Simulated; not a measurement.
Program: an electronic-structure code.

The input (input.yaml):

```yaml
crystal:
  periodic: [false, false, false]
  atoms:
    - { symbol: Si, position_ang: [-0.20046, 0.124015, 0.098841] }
    - { symbol: Si, position_ang: [-0.382167, 0.192709, 2.453089] }
    - { symbol: H, position_ang: [-1.826041, 0.439624, 2.820224] }
    - { symbol: H, position_ang: [0.052478, -1.08329, 3.125245] }
    - { symbol: H, position_ang: [0.430749, 1.332802, 3.008282] }
    - { symbol: H, position_ang: [1.227102, 0.18709, -0.355471] }
    - { symbol: O, position_ang: [-0.933524, 1.498415, -0.558288] }
    - { symbol: H, position_ang: [-1.855076, 1.640574, -0.280032] }
    - { symbol: H, position_ang: [-0.815617, -1.157213, -0.41702] }
    - { symbol: P, position_ang: [2.176253, -3.068955, 0.888264] }
    - { symbol: H, position_ang: [0.751263, -2.924242, 1.041928] }
    - { symbol: H, position_ang: [2.148673, -2.495739, -0.433528] }
    - { symbol: H, position_ang: [2.432569, -1.790591, 1.501867] }
basis:
  gaussian: { orbitals: def2-SVP }
hamiltonian:
  xc: pbe
  dispersion: d4
neb:
  order_check: false
  images: 7
  f_tol: 0.05
  max_iterations: 8
  initial_path: linear
  final_atoms:
    - { symbol: Si, position_ang: [-0.20046, 0.124015, 0.098841] }
    - { symbol: Si, position_ang: [-0.382167, 0.192709, 2.453089] }
    - { symbol: H, position_ang: [-1.826041, 0.439624, 2.820224] }
    - { symbol: H, position_ang: [0.052478, -1.08329, 3.125245] }
    - { symbol: H, position_ang: [0.430749, 1.332802, 3.008282] }
    - { symbol: H, position_ang: [1.227102, 0.18709, -0.355471] }
    - { symbol: O, position_ang: [-0.933524, 1.498415, -0.558288] }
    - { symbol: H, position_ang: [-1.855076, 1.640574, -0.280032] }
    - { symbol: H, position_ang: [-0.815617, -1.157213, -0.41702] }
    - { symbol: P, position_ang: [2.176253, -3.068955, 0.888264] }
    - { symbol: H, position_ang: [0.751263, -2.924242, 1.041928] }
    - { symbol: H, position_ang: [2.148673, -2.495739, -0.433528] }
    - { symbol: H, position_ang: [2.432569, -1.790591, 1.501867] }
```

Command:

```bash
$ dft run input.yaml --threads 4 --pin off --max-ram 5120MiB --backend cpu --events-out ev --progress --plain --runs-dir out
```

Question: What happens when this is run?

Answer: The program refused the input.

```
Error: invalid value for `neb.final_atoms`: is identical to crystal.atoms — the two endpoints must differ for a path to exist
```

The PBE-D4/def2-SVP path search behind this (13 atoms in its input) lasted 0.03 s of wall time on 4 threads of Arm Neoverse V2. The host was shared with other jobs. The program was a development build.
